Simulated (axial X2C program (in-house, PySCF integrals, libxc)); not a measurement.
**Spin–orbit effects down a group: molecules with N (ions), CCSD**

Calculated with an axial X2C code built on PySCF integrals, spin-free (one-electron X2C) or two-component (2c: spin–orbit coupling with atomic mean-field Coulomb and Gaunt terms, which also bring small scalar terms), in Dyall basis sets with cores contracted in-house; open shells are unrestricted.

Basis sets: Fr dyall-cv3z, Li dyall-cv3z, N dyall-av3z, Na dyall-cv3z, Rb dyall-cv3z. Frozen shells (counts by l): LiN⁺ N 1s, Li 1s, 5 electrons correlated; NaN⁺ Na 1s, N 1s, 13 electrons correlated; RbN⁺ Rb 3s2p1d, N 1s, 13 electrons correlated; FrN⁺ Fr 5s4p3d1f, N 1s, 13 electrons correlated. Coupled cluster in natural virtuals with an MP2 remainder. Where the outer core of a metal is frozen, bonds come out longer and ionisation energies lower. Frozen cores can differ along the series, which adds to the trend.

```tsv
molecule	spin-free state	Re (Å)	ωe (cm⁻¹)	De (eV)	2c state	Re 2c (Å)	ωe 2c (cm⁻¹)	De 2c (eV)
LiN⁺	M_S = 3/2, Λ = 0	2.260	254.5	0.21	Ω = 3/2	2.260	254.5	0.21
NaN⁺	M_S = 3/2, Λ = 0	2.658	138.6	0.12	Ω = 3/2	2.659	138.6	0.12
RbN⁺	M_S = 3/2, Λ = 0	3.311	75.9	0.06	Ω = 3/2	3.320	73.9	0.07
FrN⁺	M_S = 3/2, Λ = 0	3.629	62.8	0.05	Ω = 3/2	3.631	62.4	0.05
```

Q: Work out the shifts from the spin-free to the two-component result.

A: 

| molecule | 2c state | ΔRe (Å) | Δωe (cm⁻¹) | ΔDe (eV) |
| --- | --- | --- | --- | --- |
| LiN⁺ | Ω = 3/2 | 0.000 | 0.0 | 0.00 |
| NaN⁺ | Ω = 3/2 | 0.001 | noise | 0.00 |
| RbN⁺ | Ω = 3/2 | 0.009 | -2.0 | 0.01 |
| FrN⁺ | Ω = 3/2 | 0.002 | noise | 0.00 |

Shifts of one unit in the last digit are rounding. Where the truncated virtual spaces of the two runs make Δωe unreliable it is marked noise.

Fragments in 2c: N + Li+, Na+ + N, Rb+ + N, Fr+ + N. Each entry is the lowest single determinant of a limited PBE0 search at one distance. De goes to single-determinant-based atoms at the same level (for ions the charge split of lowest energy) and is withheld (n/a) where an atom does not fit its ground term or J level. Main or longest-lived isotopes. One determinant is a doubtful description, or other states lie close, for LiN⁺, NaN⁺, RbN⁺, FrN⁺; these need not be ground states, and all values refer to the states named. With several unpaired electrons the Ω given is that of one determinant, not necessarily of the lowest component.

Run times: 8 timed runs behind this (inputs of 2 atoms) took 2.4 to 40 s of wall time each (median 28 s), on one thread of Arm Neoverse V1 or Arm Neoverse V2. The hosts were shared, so the times are rough.
